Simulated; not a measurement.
Values are calculated unless marked as measured or tabulated.
Q: The mean radii <r> (bohr) of the occupied orbitals of an atom or ion are listed with their occupations. Level of theory: Dirac Kohn-Sham, exchange-only B88, spin-unpolarised, spherical densities, finite nucleus; Fermi nuclear charge, rms radius of each element as measured or else 0.836 A^(1/3) + 0.57 fm (a radial shooting solver on a logarithmic mesh with Libxc functionals).

orbital  occ.      <r>
1s1/2       2  0.01220
2s1/2       2  0.05032
2p1/2       2  0.04024
2p3/2       4  0.05148
3s1/2       2   0.1315
3p1/2       2   0.1229
3p3/2       4   0.1430
3d3/2       4   0.1227
3d5/2       6   0.1285
4s1/2       2   0.2839
4p1/2       2   0.2808
4p3/2       4   0.3193
4d3/2       4   0.3133
4d5/2       6   0.3243
4f5/2       6   0.3076
4f7/2       8   0.3129
5s1/2       2   0.5786
5p1/2       2   0.5963
5p3/2       4   0.6775
5d3/2       4   0.7429
5d5/2       6   0.7710
6s1/2       2    1.282
6p1/2       2    1.430
6p3/2       4    1.707
5f5/2       6    1.133
5f7/2       5    1.178

Name the element and its charge. Open shells, if any, fill j = l - 1/2 first.

A: Z = 99, einsteinium, charge +2: Es2+ in [Rn] 5f11. The 1s radius gives Z: for a bare nucleus <r> = (2 gamma + 1)/(2Z) with gamma = sqrt(1 - (Z/c)^2), 0.01203 bohr for Z = 99, and screening makes it slightly larger (0.01220 here). The occupations add up to 97, and the charge is Z minus that.

Run time: the calculation behind this needed 0.24 s on one thread (processor not recorded).
